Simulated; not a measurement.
Values are calculated unless marked as measured or tabulated.
Isoelectronic series with 2 electrons, each ion in its NIST ground configuration. Code: a radial shooting solver on a logarithmic mesh with Libxc functionals. Model: scalar-relativistic Kohn-Sham, LDA (Slater exchange, Perdew-Wang correlation), spin-polarised, spherical densities, point nucleus. Total energies (hartree) and mean radii <r> (bohr):

ion     configuration  E (hartree)       1s
Er66+            [He]   -4897.1585  0.02027
Lu69+            [He]   -5378.1271  0.01923
W72+             [He]   -5887.7798  0.01826
Ir75+            [He]   -6427.5305  0.01736
Hg78+            [He]   -6998.9802  0.01651
Bi81+            [He]   -7603.9507  0.01572
Rn84+            [He]   -8244.5258  0.01497
Ac87+            [He]   -8923.1055  0.01425
U90+             [He]   -9642.4741  0.01358
Am93+            [He]  -10405.8892  0.01293
Cf96+            [He]  -11217.2003  0.01231
Md99+            [He]  -12081.0079  0.01172
Rf102+           [He]  -13002.8850  0.01114
Bh105+           [He]  -13989.6887  0.01058
Ds108+           [He]  -15050.0174  0.01003

Cost: 15 timed runs behind this took 0.05 to 0.06 s of wall time each (median 0.05 s), on one thread (processor not recorded).
